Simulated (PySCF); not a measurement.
Geometries of 5 isomers of C6H9N, from PBE0-D3(BJ)/def2-SVP geometry optimisation, gas phase in PySCF. One conformer each, no zero-point energy, no frequencies.

Question: Which is lowest in electronic energy at this level?
A.
```xyz
16
angstrom
C     -2.525   -0.671   -0.525
C     -1.200   -0.054   -0.241
C     -0.843    1.254    0.013
C      0.566    1.287    0.217
C      1.039   -0.003    0.084
C      2.416   -0.557    0.191
N     -0.046   -0.796   -0.192
H     -3.304    0.102   -0.516
H     -2.555   -1.160   -1.513
H     -2.803   -1.429    0.226
H     -1.530    2.098    0.046
H      1.177    2.160    0.439
H      2.748   -1.036   -0.746
H      2.503   -1.309    0.994
H      3.126    0.249    0.418
H     -0.002   -1.794   -0.340
```
B.
```xyz
16
angstrom
C      4.008   -0.256    0.117
C      2.739    0.046   -0.109
C      1.523    0.334   -0.329
C      0.254    0.674   -0.575
N     -0.861    0.090   -0.043
C     -2.141    0.302   -0.663
C     -0.717   -1.070    0.792
H      4.817    0.336   -0.323
H      4.285   -1.105    0.749
H      0.045    1.516   -1.247
H     -2.372   -0.457   -1.437
H     -2.167    1.292   -1.139
H     -2.940    0.267    0.094
H     -1.597   -1.172    1.445
H      0.180   -0.962    1.418
H     -0.608   -2.003    0.203
```
C.
```xyz
16
angstrom
N      2.781    0.729   -1.206
C      2.013    0.571   -0.354
C      1.026    0.368    0.702
C     -0.178    1.341    0.570
C     -1.294    0.488   -0.024
C     -1.103   -0.855    0.673
C      0.413   -1.064    0.648
H      1.549    0.536    1.657
H      0.066    2.233   -0.022
H     -0.464    1.683    1.577
H     -2.293    0.925    0.127
H     -1.146    0.374   -1.111
H     -1.463   -0.786    1.713
H     -1.650   -1.681    0.195
H      0.713   -1.558   -0.288
H      0.779   -1.693    1.472
```
D.
```xyz
16
angstrom
N      2.055   -0.843    0.034
C      0.730   -0.573   -0.486
C      0.614    0.872   -0.914
C     -0.313    1.536   -0.211
C     -1.048    0.637    0.717
C     -1.824   -0.467    0.039
C     -0.429   -0.728    0.507
H      2.136   -1.817    0.318
H      2.219   -0.275    0.864
H      0.577   -1.240   -1.355
H      1.248    1.291   -1.698
H     -0.554    2.596   -0.329
H     -1.380    0.996    1.695
H     -2.636   -0.938    0.600
H     -2.008   -0.363   -1.035
H     -0.283   -1.413    1.348
```
E.
```xyz
16
angstrom
C      3.011    0.088   -0.853
C      1.948    0.386   -0.105
C      1.040   -0.614    0.552
C     -0.341   -0.551   -0.025
N     -1.336   -0.129    0.647
C     -2.576   -0.071    0.023
C     -3.664    0.366    0.666
H      3.313   -0.950   -1.028
H      3.624    0.869   -1.310
H      1.675    1.437    0.046
H      1.449   -1.630    0.413
H      0.958   -0.414    1.632
H     -0.444   -0.862   -1.086
H     -2.642   -0.398   -1.030
H     -3.587    0.687    1.708
H     -4.636    0.411    0.170
```

Answer: A. That is 2,5-dimethylpyrrole (`Cc1ccc(C)[nH]1`), 13.3 kcal/mol below the next.

```
                    SMILES                                 atoms numbered as above      E (Eh)  relative (kcal/mol)  relative (kJ/mol)  dipole (D)
            Cc1ccc(C)[nH]1          [CH3:1][c:2]1[cH:3][cH:4][c:5]([CH3:6])[nH:7]1  -288.27465                  0.0                0.0        2.13
                N#CC1CCCC1         [N:1]#[C:2][CH:3]1[CH2:4][CH2:5][CH2:6][CH2:7]1  -288.25342                 13.3               55.7        4.14
N[C@@H]1C=C[C@H]2C[C@@H]12  [NH2:1][C@@H:2]1[CH:3]=[CH:4][C@H:5]2[CH2:6][C@@H:7]12  -288.21708                 36.1              151.2        1.44
              C=CC/C=N/C=C       [CH2:1]=[CH:2][CH2:3]/[CH:4]=[N:5]/[CH:6]=[CH2:7]  -288.18994                 53.2              222.4        1.34
              C=C=C=CN(C)C         [CH2:1]=[C:2]=[C:3]=[CH:4][N:5]([CH3:6])[CH3:7]  -288.15780                 73.3              306.8        3.20
```

As drawn, the lowest has an aromatic ring and an N–H bond, which the highest lacks; the highest has cumulated double bonds and a C=C bond outside aromatic rings, which the lowest lacks.

Timing: 5 timed runs behind this (PBE0-D3(BJ)/def2-SVP geometry optimisation; inputs of 16 atoms) took 26 to 93 s of wall time each (median 42 s), on one thread of Arm Neoverse V2 (where recorded). Some hosts were shared, so the times are rough.
